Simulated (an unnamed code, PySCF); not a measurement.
C₂H₉BNP (SMILES CN(C)BP), singlet, at a GFN2-xTB geometry. Base run: CASSCF(2,3)/STO-3G run with PySCF.

PySCF was given this input:
```python
from pyscf import gto, scf, mcscf
import numpy

mol = gto.M(
    atom='''
B    -0.80353588   -0.24795142   -0.21990736
H    -1.68635907   -0.96441161   -0.50802987
N     0.44293979   -0.78413668    0.02325405
C     1.60120212   -0.02844636    0.44526240
C     0.75000285   -2.19074797   -0.12163657
H     2.01841794   -0.45781299    1.36079845
H     2.37743715   -0.04741813   -0.32682145
H     1.32082842    1.00522782    0.64153928
H     1.54693705   -2.33256462   -0.85812809
H     1.08847121   -2.60750679    0.83188861
H    -0.13250234   -2.73292666   -0.44903353
P    -1.14942580    1.62618054    0.00746338
H    -2.22288860    1.70090980   -0.86114894
H    -0.25908365    2.08767494   -0.94801174
''',
    basis='sto-3g',
    verbose=4,
)

mf = scf.RHF(mol)
mf.kernel()
mc = mcscf.CASSCF(mf, 3, 2)
mc.fix_spin_(ss=0.0)
mc.kernel()
occ = numpy.linalg.eigvalsh(mc.fcisolver.make_rdm1(mc.ci, mc.ncas, mc.nelecas))[::-1]
ss = mc.fcisolver.spin_square(mc.ci, mc.ncas, mc.nelecas)[0]
print('natural occupations', occ.round(4), ' <S^2>', round(ss, 4))
```

Programs used: unnamed code, PySCF; a row that names a program was run with it.

The base run was repeated with changes; each row names its change, and settings that it needs were set with it.

```json
[
 {"change": "base", "ΔE vs base (kcal/mol)": "0.000", "natural occupations": "1.97 0.03 0.00", "<S^2> of the state": "0.00"},
 {"change": "code = unnamed; correction = SC-NEVPT2, all electrons", "ΔE vs base (kcal/mol)": "-139.3", "natural occupations": "-", "<S^2> of the state": "-"},
 {"change": "correction = SC-NEVPT2", "ΔE vs base (kcal/mol)": "-138.7", "natural occupations": "1.97 0.03 0.00", "<S^2> of the state": "0.00"},
 {"change": "start = MP2 natural orbitals", "ΔE vs base (kcal/mol)": "3.26", "natural occupations": "1.98 0.02 0.00", "<S^2> of the state": "0.00"},
 {"change": "solver = newton", "ΔE vs base (kcal/mol)": "0.035", "natural occupations": "1.97 0.03 0.00", "<S^2> of the state": "0.00"},
 {"change": "state_average = 2 states", "ΔE vs base (kcal/mol)": "9.01", "natural occupations": "-", "<S^2> of the state": "-"},
 {"change": "active space = 10 electrons, 8 orbitals", "ΔE vs base (kcal/mol)": "…", "natural occupations": "…", "<S^2> of the state": "0.00"},
 {"change": "code = unnamed", "ΔE vs base (kcal/mol)": "0.055", "natural occupations": "-", "<S^2> of the state": "-"},
 {"change": "orbitals = fixed (CASCI)", "ΔE vs base (kcal/mol)": "…", "natural occupations": "…", "<S^2> of the state": "0.00"},
 {"change": "active space = 10 electrons, 9 orbitals", "ΔE vs base (kcal/mol)": "…", "natural occupations": "…", "<S^2> of the state": "0.00"},
 {"change": "conv_tol = 1e-5", "ΔE vs base (kcal/mol)": "0.003", "natural occupations": "1.97 0.03 0.00", "<S^2> of the state": "0.00"}
]
```

Fill in the missing entries.


- active space = 10 electrons, 8 orbitals, ΔE vs base (kcal/mol): -20.41
- active space = 10 electrons, 8 orbitals, natural occupations: 2.00 2.00 1.98 1.97 1.97 0.03 0.03 0.02
- orbitals = fixed (CASCI), ΔE vs base (kcal/mol): 9.78
- orbitals = fixed (CASCI), natural occupations: 2.00 0.00 0.00
- active space = 10 electrons, 9 orbitals, ΔE vs base (kcal/mol): -34.82
- active space = 10 electrons, 9 orbitals, natural occupations: 2.00 1.98 1.98 1.97 1.96 0.04 0.03 0.02 0.02

Active orbitals are taken around the Fermi level unless the row says otherwise; CASSCF can end in different local minima, and two programs can end on different orbitals. State-averaged rows give the lowest state.

The unnamed code warned in this series: other orbitals give a lower active-space energy.
